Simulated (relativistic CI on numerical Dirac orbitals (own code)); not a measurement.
**Inner-shell lines of Ac⁵⁴⁺**

These numbers are calculated, not measured: Dirac-Coulomb-Breit CI, separate exchange-only KLI orbitals for each configuration, model QED, unscaled Slater integrals (own radial code, finite nucleus).

Configuration list (outside the closed core [Ne] 3s2 3d10): 3p⁶4s²4p⁵, 3p⁵4s²4p⁵4d, 3p⁵4s²4p⁵5s, 3p⁵4s²4p⁵5d, 3p⁵4s4p⁶5d, 3p⁵4s4p⁶5s, 3p⁶4s4p⁶. Levels of other configurations are missing.

The table holds the strongest lines. The upper levels have an inner-shell vacancy. Auger decay, open to those above the ionisation limit, is not computed, and radiative decays to configurations outside the model are missing too. Absolute energies can be off by a few tenths of a per cent, so close lines can change order. LS names give the leading component, which can be well under half, for lower levels too. Brackets number the levels in order of energy.

```tsv
λ (Å)	Upper	Lower	A (s⁻¹)	gA (s⁻¹)
3.37495	3p⁵4s²4p⁵4d ²D5/2 [18]	3p⁶4s²4p⁵ ²P°3/2 [1]	2.71e+13	1.62e+14
3.37171	3p⁵4s²4p⁵4d ²P3/2 [19]	3p⁶4s²4p⁵ ²P°3/2 [1]	3.28e+13	1.31e+14
3.36809	3p⁵4s²4p⁵4d ²D5/2 [21]	3p⁶4s²4p⁵ ²P°3/2 [1]	2.19e+14	1.32e+15
3.36573	3p⁵4s²4p⁵4d ²P1/2 [23]	3p⁶4s²4p⁵ ²P°3/2 [1]	1.47e+14	2.94e+14
3.36555	3p⁵4s²4p⁵4d ²P1/2 [40]	3p⁶4s²4p⁵ ²P°1/2 [2]	2.58e+14	5.17e+14
3.36319	3p⁵4s²4p⁵4d ²D3/2 [43]	3p⁶4s²4p⁵ ²P°1/2 [2]	2.43e+14	9.73e+14
3.36304	3p⁵4s²4p⁵4d ²P3/2 [26]	3p⁶4s²4p⁵ ²P°3/2 [1]	2.16e+14	8.66e+14
3.34559	3p⁵4s²4p⁵4d ²S1/2 [28]	3p⁶4s²4p⁵ ²P°3/2 [1]	8.34e+13	1.67e+14
2.81916	3p⁵4s²4p⁵4d ⁴P1/2 [48]	3p⁶4s²4p⁵ ²P°3/2 [1]	8.94e+13	1.79e+14
2.81819	3p⁵4s²4p⁵4d ⁴F5/2 [50]	3p⁶4s²4p⁵ ²P°3/2 [1]	2.62e+13	1.57e+14
2.81652	3p⁵4s²4p⁵4d ²D3/2 [69]	3p⁶4s²4p⁵ ²P°1/2 [2]	1.05e+14	4.20e+14
2.81618	3p⁵4s²4p⁵4d ²D5/2 [51]	3p⁶4s²4p⁵ ²P°3/2 [1]	8.07e+13	4.84e+14
2.81591	3p⁵4s²4p⁵4d ²P3/2 [52]	3p⁶4s²4p⁵ ²P°3/2 [1]	1.01e+14	4.05e+14
2.80532	3p⁵4s²4p⁵4d ²P1/2 [70]	3p⁶4s²4p⁵ ²P°1/2 [2]	1.06e+14	2.12e+14
2.53678	3p⁵4s²4p⁵5d ²D5/2 [93]	3p⁶4s²4p⁵ ²P°3/2 [1]	4.21e+13	2.53e+14
2.53611	3p⁵4s²4p⁵5d ²S1/2 [94]	3p⁶4s²4p⁵ ²P°3/2 [1]	1.10e+14	2.21e+14
2.53601	3p⁵4s²4p⁵5d ²P3/2 [95]	3p⁶4s²4p⁵ ²P°3/2 [1]	4.27e+13	1.71e+14
2.53562	3p⁵4s²4p⁵5d ²D5/2 [97]	3p⁶4s²4p⁵ ²P°3/2 [1]	2.69e+13	1.62e+14
2.53476	3p⁵4s²4p⁵5d ²P3/2 [99]	3p⁶4s²4p⁵ ²P°3/2 [1]	3.34e+13	1.34e+14
2.53183	3p⁵4s4p⁶5d ²P°3/2 [135]	3p⁶4s4p⁶ ²S1/2 [3]	7.03e+13	2.81e+14
2.5318	3p⁵4s4p⁶5d ²P°1/2 [136]	3p⁶4s4p⁶ ²S1/2 [3]	1.27e+14	2.54e+14
2.53076	3p⁵4s²4p⁵5d ²D3/2 [119]	3p⁶4s²4p⁵ ²P°1/2 [2]	4.88e+13	1.95e+14
2.53034	3p⁵4s²4p⁵5d ²P1/2 [122]	3p⁶4s²4p⁵ ²P°1/2 [2]	1.33e+14	2.65e+14
2.53028	3p⁵4s²4p⁵5d ²D3/2 [123]	3p⁶4s²4p⁵ ²P°1/2 [2]	8.16e+13	3.26e+14
2.52997	3p⁵4s4p⁶5d ²P°3/2 [139]	3p⁶4s4p⁶ ²S1/2 [3]	5.90e+13	2.36e+14
2.52956	3p⁵4s²4p⁵5d ²D5/2 [104]	3p⁶4s²4p⁵ ²P°3/2 [1]	5.29e+13	3.17e+14
2.52923	3p⁵4s²4p⁵5d ²P3/2 [105]	3p⁶4s²4p⁵ ²P°3/2 [1]	4.90e+13	1.96e+14
2.19843	3p⁵4s²4p⁵5d ²D3/2 [167]	3p⁶4s²4p⁵ ²P°1/2 [2]	4.06e+13	1.62e+14
2.1979	3p⁵4s²4p⁵5d ²P1/2 [168]	3p⁶4s²4p⁵ ²P°1/2 [2]	6.34e+13	1.27e+14
2.19781	3p⁵4s²4p⁵5d ²D5/2 [150]	3p⁶4s²4p⁵ ²P°3/2 [1]	3.95e+13	2.37e+14
2.19745	3p⁵4s²4p⁵5d ⁴P1/2 [152]	3p⁶4s²4p⁵ ²P°3/2 [1]	5.69e+13	1.14e+14
2.19656	3p⁵4s²4p⁵5d ²F5/2 [153]	3p⁶4s²4p⁵ ²P°3/2 [1]	2.23e+13	1.34e+14
2.19655	3p⁵4s²4p⁵5d ²P3/2 [154]	3p⁶4s²4p⁵ ²P°3/2 [1]	6.11e+13	2.44e+14
2.19608	3p⁵4s4p⁶5d ⁴D°1/2 [176]	3p⁶4s4p⁶ ²S1/2 [3]	6.20e+13	1.24e+14
2.19602	3p⁵4s4p⁶5d ²P°3/2 [177]	3p⁶4s4p⁶ ²S1/2 [3]	5.56e+13	2.22e+14
```

Run time: the calculation behind this took 0.47 s on one thread (processor not recorded).
